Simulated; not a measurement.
`[SiH3]C([SiH3])(Cl)Cl` + `N=CCl` → `[SiH3]/N=C/Cl` + `[SiH3]C(Cl)Cl`  (ligand exchange at the Si–C bond)

Gas-phase electronic energies from the program, PBE0-D4/def2-TZVP geometries. CCSD(T)/CBS adds triple-zeta CCSD(T) − MP2 to the extrapolated MP2 energy (def2 sets, frozen cores). This one scheme is used for every species. Functionals use def2-TZVPP. B3LYP here is the variant with VWN-RPA as its local correlation; programs differ in this. Each species was taken in one conformer, which may not be the lowest.

CCSD(T)/CBS gives -46.1 kJ/mol.

**Question.** Another level gave -44.6 kJ/mol. Which?
A. B2PLYP/def2-TZVPP
B. PBE-D4/def2-TZVPP
C. B3LYP/def2-TZVPP
D. r2SCAN/def2-TZVPP

**Answer.** B. PBE-D4 -44.6, B3LYP -62.6, r2SCAN -52.6, B2PLYP -57.4 kJ/mol.

Largest T1 diagnostic among the species: 0.013.

In def2-TZVPP, CCSD(T) changes the Hartree–Fock value by +24.2 kJ/mol (the triples alone add +3.2 kJ/mol) and MP2 changes it by +22.9 kJ/mol. The D4 term adds +10.4 kJ/mol with B3LYP and +5.5 kJ/mol with PBE0; it sums over pairs of atoms, weighted by their polarisabilities, and B3LYP, whose exchange is more repulsive, gets the larger term.

CCSD(T)/CBS has its own doubt, a few kJ/mol and more with outer-core shells, so smaller differences from it don't rank the levels.

Wall-clock times of runs on species here (5 to 11 atoms): PBE-D4/def2-TZVPP single point (4 runs), 1.1 to 3.4 s each on 2 to 4 threads; PBE0-D4/def2-TZVP vibrational analysis (3 runs), 28 to 90 s each on 2 threads. They ran on various Arm Neoverse and Intel Xeon processors. The hosts were shared with other jobs. The program was a development build.
